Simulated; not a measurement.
The gradient vanishes at this geometry of H2Zn, reached from a start meant as ZnH2, here in pieces Zn + H + H (point group D∞h).

```xyz
3

Zn     0.0000     0.0000     0.0000
H      0.3837    -2.3016     0.1241
H     -0.3837     2.3016    -0.1241
```
Charge 0, spin multiplicity 3.

Is this stationary point a minimum or a saddle point for PBE-D3(BJ)/def2-TZVP, unrestricted as run? Give the evidence from the Hessian.

Saddle of order 3, 884i, 213i, 213i cm⁻¹. Vibrational wavenumbers (cm⁻¹): 884i, 213i, 213i, 479. The lowest imaginary mode moves mainly H2, H3. Stepping along it and relaxing lowers the energy by 18.5 kcal/mol: it ends as separated HZn + H (closest contact Zn1···H2 5.0 Å), and the point group is then C∞v (no bound minimum reached, the pieces drift apart (imaginary modes left, in cm⁻¹: 15i, 15i; the symmetry of the start may hold them in an orientation that does not bind)). The finite-difference Hessian keeps the D3 coordination weights fixed. Another start of this set ends 8.94 kcal/mol lower than the final point (the intended structure, bonds Zn1–H2, Zn1–H3; C2v). At the final point <S²> = 2.00. The multiplicity was held at 3; other spin states were not compared, and one may lie lower. Which piece holds the spin is not read from the run. At the end point: Distances between the pieces and their soft modes are only loosely converged.
